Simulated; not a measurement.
Minus the highest occupied eigenvalue as an estimate of the ionisation energy, Fe20+ to Fe25+. The LB94 potential has the -1/r tail that LDA and GGA lack but no energy functional. Method: scalar-relativistic Kohn-Sham, LB94 model potential, spin-polarised, spherical densities, finite nucleus; open shells are filled with parallel spins first; Fermi nuclear charge, rms radius 3.7377 fm; computed with a radial shooting solver on a logarithmic mesh with Libxc functionals.

[
 {"species": "Fe20+", "configuration": "[He] 2s2 2p2", "HOMO": "2p up", "-e(HOMO) (eV)": "1671.6", "<r> (bohr)": "0.214", "IE, NIST (eV)": "1687", "kind": "semi-emp."},
 {"species": "Fe21+", "configuration": "[He] 2s2 2p1", "HOMO": "2p up", "-e(HOMO) (eV)": "1776.7", "<r> (bohr)": "0.210", "IE, NIST (eV)": "1798", "kind": "semi-emp."},
 {"species": "Fe22+", "configuration": "[He] 2s2", "HOMO": "2s", "-e(HOMO) (eV)": "1941.8", "<r> (bohr)": "0.242", "IE, NIST (eV)": "1950", "kind": "semi-emp."},
 {"species": "Fe23+", "configuration": "[He] 2s1", "HOMO": "2s up", "-e(HOMO) (eV)": "2042.2", "<r> (bohr)": "0.240", "IE, NIST (eV)": "2045.8", "kind": "theory"},
 {"species": "Fe24+", "configuration": "[He]", "HOMO": "1s", "-e(HOMO) (eV)": "8781.0", "<r> (bohr)": "0.0579", "IE, NIST (eV)": "8828.2", "kind": "theory"},
 {"species": "Fe25+", "configuration": "1s1", "HOMO": "1s up", "-e(HOMO) (eV)": "9221.1", "<r> (bohr)": "0.0571", "IE, NIST (eV)": "9277.7", "kind": "theory"}
]

Reference values: NIST Atomic Spectra Database (exp. = measured, semi-emp. = semi-empirical, theory = theoretical value adopted there). Open shells are spherical and high-spin; term and fine-structure splittings are not resolved.

Timing: 6 timed runs behind this took 0.02 to 0.07 s of wall time each (median 0.06 s), on one thread (processor not recorded).
